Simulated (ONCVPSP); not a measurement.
**thorium: excitation energies, all-electron against ONCV**

thorium, optimised norm-conserving Vanderbilt (ONCV), made with ONCVPSP 4.0.1 (PBEsol, scalar-relativistic). Core [Xe] 4f14 5d10, reference 6s2 6p6 6d1 (charge +3). Waves: 6s: rc 2.60 bohr, ncon 3, nbas 8, qcut 3.5 1/bohr, 2 projectors, debl 0.8 Ha; 6p: rc 1.75 bohr, ncon 4, nbas 7, qcut 5.6 1/bohr, 2 projectors, debl 1.5 Ha; 6d: rc 3.15 bohr, ncon 4, nbas 9, qcut 5.4 1/bohr, 2 projectors, debl 3.5 Ha; f scattering state at 0.2 Ha: rc 2.55 bohr, ncon 5, nbas 10, qcut 3.9 1/bohr, 3 projectors, debl 1 Ha. Local part: polynomial inside 1.15 bohr (lpopt 5, dvloc0 3 Ha). Core correction: polynomial model core, fcfact 0.2.

In the s channel the program set the typed energies aside and used -2.509, 0.050 Ha. In the p channel the program set the typed energies aside and used -1.664, 0.250 Ha. In the f channel the program set the typed energies aside and used -0.953, 0.047, 1.047 Ha.

Energies are relative to the spin-unpolarised reference configuration 6s2 6p6 6d1; without spin polarisation the order of configurations can differ from experiment.

| valence configuration | charge | ΔE all-electron (eV) | error AE − PS (meV) |
| --- | --- | --- | --- |
| 6s2 6p6 6d2 7s1 | +1 | -31.015 | +31 |
| 6s2 6p6 6d2 | +2 | -18.811 | 0.0 |

(1) What are ΔE and the potential's error for 6s2 6p6 6d0?

(2) What are ΔE and the potential's error for 6s2 6p6 6d2 7s2?

Levels in the configuration 6s2 6p6 6d2 7s1:

```json
{"level": "6s", "all-electron (eV)": "-51.987", "pseudo (eV)": "-51.900"}
{"level": "6p", "all-electron (eV)": "-29.364", "pseudo (eV)": "-29.364"}
{"level": "6d", "all-electron (eV)": "-8.683", "pseudo (eV)": "-8.683"}
{"level": "7s", "all-electron (eV)": "-9.505", "pseudo (eV)": "-9.521"}
```

Note: ghosts flagged at negative energy: s at -139.8 eV, p at -29.4 eV; GHOST(+) flagged for d at 78.4 eV. A true bound ghost makes a file unfit for plane-wave use.

Results:

(1) ΔE = 27.122 eV all-electron; the error (AE − PS) is -7.8 meV.

(2) ΔE = -37.945 eV all-electron; the error (AE − PS) is +43 meV.

Time and hardware: the ONCVPSP run behind this took 5.7 s on one thread (processor not recorded).
